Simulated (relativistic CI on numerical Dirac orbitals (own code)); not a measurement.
Th XX: sensitivity of the levels to the model

Base calculation: Dirac-Coulomb-Breit CI, orbitals from a KLI potential per configuration, QED by a radiative potential, unscaled Slater integrals.

Configurations in the expansion (outside the closed core [Kr] 4d10): 4f14.5s2.5p6.5d3, 4f14.5s2.5p6.5d2.5f, 4f14.5s2.5p5.5d4, 4f14.5s2.5p6.5d2.6s, 4f14.5s2.5p6.5d2.5g, 4f14.5s.5p6.5d4, 4f14.5s2.5p6.5d2.6p, 4f14.5s2.5p5.5d3.5f, 4f14.5s2.5p6.5d.5f.6s, 4f14.5s2.5p6.5d.6s.6p, 4f14.5s2.5p6.5d2.6d, 4f14.5s2.5p5.5d3.5g, 4f14.5s.5p6.5d3.5f, 4f14.5s2.5p5.5d3.6s, 4f14.5s2.5p6.5d2.7s, 4f14.5s2.5p6.5d2.6f, 4f14.5s2.5p6.5d.5f.5g, 4f14.5s2.5p6.5d2.7p, 4f14.5s.5p6.5d3.5g, 4f14.5s2.5p6.5d.5g.6p, 4f14.5s2.5p6.5d2.7d, 4f13.5s2.5p6.5d4, 4f14.5s2.5p6.5d2.8s, 4f14.5s2.5p6.5d.5f2, 4f14.5s2.5p6.5f3, 4f14.5s2.5p6.5f2.6s, 4f14.5s2.5p6.5f2.5g, 4f14.5s2.5p6.5f2.6p, 4f14.5s2.5p6.5d.6s2, 4f14.5s2.5p6.5f.6s2, 4f14.5s2.5p6.5g.6s2, 4f14.5s2.5p6.6s2.6p, 4f14.5s2.5p6.5d.5g2, 4f14.5s2.5p6.5f.5g2, 4f14.5s2.5p6.5g2.6s, 4f14.5s2.5p6.5g3, 4f14.5s2.5p6.5g2.6p, 4f14.5s2.5p6.5d.5f.6p, 4f14.5s2.5p6.5f.6s.6p, 4f14.5s2.5p6.5f.5g.6p, 4f14.5s2.5p6.5f.6p2, 4f14.5p6.5d5, 4f14.5p5.5d6, 4f14.5s2.5p6.5d.6p2, 4f14.5s2.5p6.6s.6p2, 4f14.5s2.5p6.5g.6p2, 4f14.5s2.5p6.6p3, 4f14.5s2.5p6.5d.5g.6s, 4f14.5s2.5p6.5f.5g.6s, 4f14.5s2.5p6.5g.6s.6p. Double excitations out of closed p, d and f shells are left out; levels of such configurations are missing from the list, as are those of other unlisted configurations, and high levels can miss mixing partners. These lack a partner that the ground configuration has and come out too high: 4f14.5s2.5p5.5d3.5f, 4f14.5s2.5p6.5d2.6d, 4f14.5s2.5p5.5d3.5g, 4f14.5s.5p6.5d3.5f, 4f14.5s2.5p5.5d3.6s.

Variants: (1) one mean potential for all configurations; (2) only the first configuration. Shifts of the energy above 4f14.5s2.5p6.5d3 4F_3/2, in cm⁻¹, for the lowest level and the first level of each name with at least 55 % of one term (blank where a level changes its place among those of its configuration and J or its character, or is not in the variant):

| Level | Base | Δ(1) | Δ(2) |
| --- | --- | --- | --- |
| 4f14.5s2.5p6.5d3 4F_3/2 | 0 | 0 | 0 |
| 4f14.5s2.5p6.5d3 4F_5/2 | 54681 | -42 | -13 |
| 4f14.5s2.5p6.5d3 4P_1/2 | 74988 | -50 | +1134 |
| 4f14.5s2.5p6.5d3 4F_7/2 | 126871 | -91 |  |
| 4f14.5s2.5p6.5d3 2P_1/2 | 147224 | -103 | +1014 |
| 4f14.5s2.5p6.5d3 2H_11/2 | 150801 | -96 | +2227 |
| 4f14.5s2.5p6.5d3 2F_7/2 | 166391 | -101 | +2965 |
| 4f14.5s2.5p6.5d3 2D_3/2 | 197159 | -126 | +185 |
| 4f14.5s2.5p6.5d2.6s 4F_3/2 | 870750 | -987 |  |
| 4f14.5s2.5p5.5d4 4I°_15/2 | 891459 | -818 |  |
| 4f14.5s2.5p6.5d2.6s 4P_1/2 | 908789 | -991 |  |

At this charge energies of transitions that change n are usually good to better than 1 %, and those within a shell (Δn = 0) to a few per cent. Terms inside the open d or f shell come out 10 to 20 % too wide with unscaled integrals.

Ionisation energy from the two ground configurations alone: base 451.131 eV. The NIST ASD value (theoretical) is 451 eV.

LS names give the leading component of a level, which can be under half, so a name can repeat, a term be missing and a line seem to break the LS rules.

Timing: 3 timed runs behind this took 0.11 to 11 s of wall time each, on one thread of Arm Neoverse V1. The hosts were shared, so the times are rough.
